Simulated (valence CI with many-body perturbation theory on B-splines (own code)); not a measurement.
## Energy levels of Cf XLVIII

Calculated by valence CI with perturbative core correlation (CI+MBPT): five valence electrons over a frozen Dirac-Fock core [Kr] 4d10, a basis of 7 s, 7 p, 7 d, 7 f, 4 g, 2 h functions for each j, with the one-electron correlation potential Σ1, the two-electron term Σ2, the three-electron term Σ3, Breit, model QED; selected CI, second order for the rest, scaled by the run's own slope (own B-spline code, finite nucleus).

The last digits are not significant, and no measured levels were compared; by estimate large intervals hold to a few tenths of a per cent, small ones and those within an open d or f shell to about a per cent. Among the levels kept, up to 920 cm⁻¹ of a level comes from second order outside the variational space, and about a tenth of that is noise between levels of different J, which matters for small intervals. Only levels of the ground parity were solved; by the run's estimate the other parity begins above the list, which can be wrong where configurations are misplaced.

Levels 91 to 135 of 194, with energies above the lowest level, (4f5/2^5) J=5/2. "Leading %" is the weight of the configuration and term that name the level; weights of strongly mixed levels are sums over their largest components and can fall short. In the jj column 3d3/2^4 stands for four electrons in 3d with j = 3/2.

```csv
No.,Configuration,Term,J,E (cm⁻¹),Leading %,g,Leading jj
91,4f⁵,²L°,15/2,535950,41,1.048,4f5/2^2 4f7/2^3 (93 %)
92,4f⁵,²D°,3/2,537150,36,1.305,4f5/2^2 4f7/2^3 (80 %)
93,4f⁵,²H°,9/2,539000,34,1.067,4f5/2^2 4f7/2^3 (82 %)
94,4f⁵,⁴F°,5/2,540270,29,1.076,4f5/2^2 4f7/2^3 (73 %)
95,4f⁵,²F°,7/2,540520,45,1.072,4f5/2^2 4f7/2^3 (55 %)
96,4f⁵,⁴I°,13/2,545850,51,1.068,4f5/2^2 4f7/2^3 (91 %)
97,4f⁵,²F°,7/2,549040,35,1.082,4f5/2^2 4f7/2^3 (87 %)
98,4f⁵,⁴G°,5/2,553720,21,1.081,4f5/2^2 4f7/2^3 (80 %)
99,4f⁵,²H°,11/2,559420,40,1.035,4f5/2^2 4f7/2^3 (88 %)
100,4f⁵,²G°,9/2,559460,26,1.023,4f5/2^2 4f7/2^3 (56 %)
101,4f⁵,²L°,17/2,560070,89,1.048,4f5/2^2 4f7/2^3 (94 %)
102,4f⁵,²P°,3/2,560610,32,1.021,4f5/2^2 4f7/2^3 (85 %)
103,4f⁵,²G°,9/2,564300,24,1.012,4f5/2^2 4f7/2^3 (59 %)
104,4f⁵,⁴H°,13/2,564670,35,1.086,4f5/2^2 4f7/2^3 (91 %)
105,4f⁵,²I°,11/2,566890,44,1.026,4f5/2^2 4f7/2^3 (92 %)
106,4f⁵,²G°,7/2,568860,36,1.045,4f5/2^2 4f7/2^3 (61 %)
107,4f⁵,²F°,5/2,576500,38,1.071,4f5/2^2 4f7/2^3 (84 %)
108,4f⁵,²K°,15/2,578890,55,1.073,4f5/2^2 4f7/2^3 (88 %)
109,4f⁵,²H°,9/2,579530,35,1.003,4f5/2^2 4f7/2^3 (87 %)
110,4f⁵,⁴G°,7/2,587840,37,1.145,4f5/2^2 4f7/2^3 (91 %)
111,4f⁵,²D°,3/2,588820,40,0.929,4f5/2^2 4f7/2^3 (49 %)
112,4f⁵,²K°,13/2,593680,35,1.037,4f5/2^2 4f7/2^3 (91 %)
113,4f⁵,²I°,11/2,595880,42,1.042,4f5/2^2 4f7/2^3 (83 %)
114,4f⁵,²F°,7/2,597080,29,1.123,4f5/2^2 4f7/2^3 (80 %)
115,4f⁵,²M°,17/2,598990,52,1.040,4f5/2^2 4f7/2^3 (93 %)
116,4f⁵,²H°,9/2,605080,38,1.017,4f5/2^2 4f7/2^3 (75 %)
117,4f⁵,²P°,1/2,605950,59,1.050,4f5/2^2 4f7/2^3 (93 %)
118,4f⁵,²I°,13/2,609330,49,1.042,4f5/2^2 4f7/2^3 (88 %)
119,4f⁵,²F°,5/2,614150,52,0.952,4f5/2^2 4f7/2^3 (62 %)
120,4f⁵,²K°,15/2,616130,50,1.072,4f5/2^2 4f7/2^3 (68 %)
121,4f⁵,²M°,19/2,617910,95,1.043,4f5/2^2 4f7/2^3 (97 %)
122,4f⁵,²F°,5/2,621080,47,1.014,4f5/2^2 4f7/2^3 (54 %)
123,4f⁵,⁴F°,9/2,626550,37,1.134,4f5/2^2 4f7/2^3 (91 %)
124,4f⁵,⁴H°,11/2,627480,39,1.079,4f5/2^2 4f7/2^3 (91 %)
125,4f⁵,⁴F°,3/2,628650,49,0.854,4f5/2^2 4f7/2^3 (96 %)
126,4f⁵,²K°,15/2,629040,34,1.089,4f5/2 4f7/2^4 (50 %)
127,4f⁵,⁴I°,13/2,635850,34,1.075,4f5/2 4f7/2^4 (79 %)
128,4f⁵,²H°,9/2,638130,42,1.054,4f5/2^2 4f7/2^3 (73 %)
129,4f⁵,⁴D°,1/2,641430,49,0.609,4f5/2^2 4f7/2^3 (63 %)
130,4f⁵,⁴D°,5/2,645490,34,1.175,4f5/2^2 4f7/2^3 (60 %)
131,4f⁵,⁴I°,11/2,646730,35,1.030,4f5/2^2 4f7/2^3 (80 %)
132,4f⁵,²F°,7/2,648060,36,1.052,4f5/2^2 4f7/2^3 (58 %)
133,4f⁵,²D°,3/2,655860,53,1.108,4f5/2^2 4f7/2^3 (61 %)
134,4f⁵,⁴K°,17/2,656690,47,1.102,4f5/2 4f7/2^4 (97 %)
135,4f⁵,²I°,13/2,662230,44,1.020,4f5/2^2 4f7/2^3 (88 %)
```

Where two levels of one J and parity lie close, their mixing, g and order are uncertain.

The run behind this took 5.1 min on one thread of Intel Xeon at 2.3 GHz. The host was shared, so the time is rough.
